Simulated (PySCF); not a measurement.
Lowest empty level (eV) of eight compounds of closed-shell metals: PBE beside M06-2X, computed with PySCF for isolated molecules in the bases named; differences from unrounded values. The eight are the first of their class met in an unordered collection, after screening for sound electronic states; none was chosen by its value. Each molecule has one DFT geometry for both levels.

```tsv
molecule	basis	M06-2X
AlH5OP2, SMILES [OH][Al]([PH2])[PH2]	def2-TZVP	-0.30
Al(CF3)(Cl)2 (CAlCl₂F₃), SMILES F[C](F)(F)[Al]([Cl])[Cl]	def2-TZVP	-1.33
Zn(Br)(OMe) (CH3BrOZn), SMILES C[O][Zn][Br]	def2-TZVP	-0.85
Ga(F)(OH)2(SH2) (FGaH₄O₂S), SMILES S.[OH][Ga]([OH])[F] (of its parts, which are bonded in the computed structure), neutral, multiplicity 1	def2-TZVP	0.35
Ga(Br)2(OH) (Br2GaHO), SMILES [Br][Ga]([OH])[Br]	def2-TZVP	-0.89
CH7GaN2, SMILES [CH3][Ga]([NH2])[NH2]	def2-TZVP	1.01
Ga(Me)(PH2)2 (CH7GaP2), SMILES [CH3][Ga]([PH2])[PH2]	def2-TZVP	-0.70
Al(F)(Br)(OMe) (CH3AlBrFO), SMILES C[O][Al]([F])[Br]	def2-TZVP	-0.52
```

### Question
Estimate the PBE values and say how PBE differs from M06-2X over the set. (An estimate is asked for; the answer gives what the named calculation found.)

### Answer

| molecule | PBE | difference |
|---|---|---|
| AlH5OP2, SMILES [OH][Al]([PH2])[PH2] | -1.64 | -1.34 |
| Al(CF3)(Cl)2 (CAlCl₂F₃), SMILES F[C](F)(F)[Al]([Cl])[Cl] | -2.52 | -1.20 |
| Zn(Br)(OMe) (CH3BrOZn), SMILES C[O][Zn][Br] | -2.39 | -1.54 |
| Ga(F)(OH)2(SH2) (FGaH₄O₂S), SMILES S.[OH][Ga]([OH])[F] (of its parts, which are bonded in the computed structure), neutral, multiplicity 1 | -1.45 | -1.80 |
| Ga(Br)2(OH) (Br2GaHO), SMILES [Br][Ga]([OH])[Br] | -2.68 | -1.79 |
| CH7GaN2, SMILES [CH3][Ga]([NH2])[NH2] | -0.43 | -1.44 |
| Ga(Me)(PH2)2 (CH7GaP2), SMILES [CH3][Ga]([PH2])[PH2] | -2.03 | -1.33 |
| Al(F)(Br)(OMe) (CH3AlBrFO), SMILES C[O][Al]([F])[Br] | -1.96 | -1.43 |
PBE lies below M06-2X in 8 and above it in 0 of the eight; the mean signed difference is -1.48 and the largest -1.80 eV.
